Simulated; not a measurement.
Candidate structures and what became of them. [trisilane]+. Multiplicity 2 throughout.

Start A:

```xyz
11

Si     0.9916     1.6017    -0.5715
Si    -0.6642    -0.0169    -0.6325
Si    -0.4936    -1.6121     1.0385
H      2.3594     1.0984    -0.7073
H      0.8078     2.5853    -1.6418
H      0.9524     2.3496     0.6879
H     -0.6704    -0.6744    -1.9506
H     -1.9895     0.6234    -0.5770
H     -0.5742    -0.9967     2.3658
H      0.7983    -2.3009     0.9804
H     -1.5177    -2.6574     1.0080
```
Charge +1, spin multiplicity 2.

Level of theory: PBE0/def2-TZVP, unrestricted.

```json
[
 {"": "A", "start": "torsions set: Si1-Si2-Si3-H9 = 60 deg, H4-Si1-Si2-Si3 = 60 deg", "first stationary point": "minimum", "final structure": "same bonds", "point group; torsions Si1-Si2-Si3-H9, H4-Si1-Si2-Si3 (°)": "C2; 81, 81", "ΔE (kcal/mol)": "0.0"},
 {"": "B", "start": "torsions set: Si1-Si2-Si3-H9 = 120 deg, H4-Si1-Si2-Si3 = 180 deg", "first stationary point": "minimum", "final structure": "same bonds", "point group; torsions Si1-Si2-Si3-H9, H4-Si1-Si2-Si3 (°)": "C2; 161, 161", "ΔE (kcal/mol)": "0.0"},
 {"": "C", "start": "torsions set: Si1-Si2-Si3-H9 = 60 deg, H4-Si1-Si2-Si3 = 0 deg", "first stationary point": "first-order saddle (Cs; mode on H; against the end: another conformation, H–Si–Si–Si torsions 0/63/120/121/180° against 42/43/81/161°)", "final structure": "same bonds", "point group; torsions Si1-Si2-Si3-H9, H4-Si1-Si2-Si3 (°)": "C2; 81, -42", "ΔE (kcal/mol)": "0.0"},
 {"": "D", "start": "torsions set: Si1-Si2-Si3-H9 = 0 deg, H4-Si1-Si2-Si3 = -60 deg", "first stationary point": "minimum", "final structure": "same bonds", "point group; torsions Si1-Si2-Si3-H9, H4-Si1-Si2-Si3 (°)": "C2; 43, -81", "ΔE (kcal/mol)": "0.0"},
 {"": "E", "start": "flat 2D drawing taken as the geometry", "first stationary point": "no bound minimum reached", "final structure": "separated H5Si2 + H3Si (closest contact H···H 12.4 Å, total charge +1)", "point group; torsions Si1-Si2-Si3-H9, H4-Si1-Si2-Si3 (°)": "C2v", "ΔE (kcal/mol)": "102.5"}
]
```

A symmetric start tends to keep its symmetry and may stop on a saddle point; such points were followed down their imaginary modes. ΔE is the electronic energy of the final structure above the lowest one found. Bonds are judged by distance (1.2 times the sum of covalent radii, 1.32 for bridging hydrogen, 1.5 where pieces are held stiffly; atoms across a flat four-ring of two O, N, S or halogen bridges, and doubly bridged s-block atoms, are not joined). An optimiser finds the nearest stationary point, so a lower structure may exist.
E: <S²> is 1.31 against 0.75 for a pure state, so the energy is that of a mixture of spin states.
E: The H5Si2 piece kept the linear H–Si–Si arrangement of the drawing, and the run ended with the pieces still drifting apart; its ΔE is that of the last geometry, not a dissociation energy.
E: Which piece holds the charge and spin is not read from the run.
